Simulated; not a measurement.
Species: Ra+. Configuration: [Rn] 6d1 (not the ground configuration). All-electron calculation, Dirac Kohn-Sham, BLYP, spin-unpolarised, spherical densities, finite nucleus; open shells fill j = l - 1/2 first; Fermi nuclear charge, rms radius 5.7211 fm. Program: a radial shooting solver on a logarithmic mesh with Libxc functionals.

Radial electron density D(r) = 4 pi r^2 rho(r):

```
   r/bohr * D(r) (the largest magnitude, 167, reaches the edge; | marks zero)
 0.002036 |              *
 0.002804 |                    *
 0.003862 |                            *
 0.005318 |                                    *
 0.007266 |                                         *
  0.01001 |                                           *
  0.01378 |                                        *
  0.01898 |                                      *
  0.02613 |                                          *
  0.03599 |                                                   *
  0.04916 |                                                      *
  0.06771 |                                              *
  0.09324 |                                              *
   0.1284 |                                                    *
   0.1768 |                                      *
   0.2416 |                                *
   0.3327 |                                    *
   0.4581 |                     *
   0.6309 |           *
   0.8689 |        *
    1.187 |    *
    1.635 |  *
    2.251 |*
      3.1 *
    4.269 *
    5.832 *
    8.032 *
    11.06 *
```

D(r) has 4 maxima, at r = 0.00954, 0.0450, 0.124, 0.315 bohr, and minima at 0.0193, 0.0795, 0.223 bohr, inside which lie 2.06, 10.97, 30.06 electrons.

Timing: the calculation behind this needed 0.19 s of wall time on one thread of Intel Xeon Platinum 8488C. The host was shared with other jobs.
